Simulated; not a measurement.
Polarisabilities and homonuclear dispersion coefficients (atomic units). All-electron calculation, non-relativistic Kohn-Sham, LB94 model potential, spin-unpolarised, spherical densities, point nucleus. Program: a radial shooting solver on a logarithmic mesh with Libxc functionals. Response by self-consistent Sternheimer equations with the Hartree and adiabatic LDA kernel. For heavy and open-shell atoms this level of theory can miss by tens of per cent. "Uncoupled" leaves out the induced potential. Quadrupole and octupole values are given only where no p, d or f shell is open.

species      configuration  alpha1 (bohr^3)  alpha1, uncoupled     C6  recommended alpha1
Ta       [Xe] 4f14 5d3 6s2            81.70              164.7  993.4           74 +/- 20
La2+              [Xe] 5d1            14.49              21.85  104.1                   -
Nd            [Xe] 4f4 6s2            181.7              342.7   2917          208 +/- 20
Tc2+              [Kr] 4d5            8.400              12.34  45.00                   -
Cf+          [Rn] 5f10 7s1            75.47              113.1  675.1                   -

Recommended values: Schwerdtfeger and Nagle, table of static dipole polarisabilities (2023 update), measured or computed.

Beside tabulated values, note that relativity, absent from the non-relativistic runs, is large for the heavy elements, and spin-unpolarised runs miss the spin-polarisation part of the exchange energy of open shells.

Run times: 5 timed runs behind this took 0.47 to 3.6 s of wall time each (median 0.81 s), on one thread (processor not recorded).
